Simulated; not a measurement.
The numbers below are computed, except where a source is named.
Species: the thulium ion Tm+. Configuration: [Kr] 4d10 4f13 5s1 5p6 6s1 5f1 (not the ground configuration). Level of theory: scalar-relativistic Kohn-Sham, BLYP, spin-polarised, spherical densities, point nucleus; open shells are filled with parallel spins first (spin-orbit coupling, left out, can overturn this in heavy ions) (a radial shooting solver on a logarithmic mesh with Libxc functionals).

Unscreened Slater integrals over Kohn-Sham orbitals (eV). They are taken over the spin-up orbitals.

F0(5f,5f): 3.1056
F2(5f,5f): 1.6499
F4(5f,5f): 1.0809
F6(5f,5f): 0.79254
F0(5f,6s): 3.9173
G3(5f,6s): 0.51013
F0(5f,4f): 4.0373
F2(5f,4f): 0.14714
F4(5f,4f): 0.038399
F6(5f,4f): 0.022171
G0(5f,4f): 0.044379
G2(5f,4f): 0.037001
G4(5f,4f): 0.025182
G6(5f,4f): 0.018560
F0(5f,5p): 4.0061
F2(5f,5p): 0.33351
G2(5f,5p): 0.034410
G4(5f,5p): 0.024871
F0(6s,6s): 7.7628
F0(6s,4f): 10.089
G3(6s,4f): 0.41046
F0(6s,5p): 9.5520
G1(6s,5p): 0.83053
F0(4f,4f): 32.922
F2(4f,4f): 15.287
F4(4f,4f): 9.5221
F6(4f,4f): 6.8312
F0(4f,5p): 20.607
F2(4f,5p): 7.0125
G2(4f,5p): 3.7439
G4(4f,5p): 2.8580
F0(5p,5p): 17.181
F2(5p,5p): 9.2431

Derived for the open shells (J is the average intra-shell exchange parameter used in DFT+U). 4f: F4/F2 = 0.623, F6/F2 = 0.447, J = (286 F2 + 195 F4 + 250 F6)/6435 = 1.233 eV. 5f: F4/F2 = 0.655, F6/F2 = 0.480, J = (286 F2 + 195 F4 + 250 F6)/6435 = 0.1369 eV.

Cost: the calculation behind this took 0.31 s of wall time on one thread (processor not recorded).
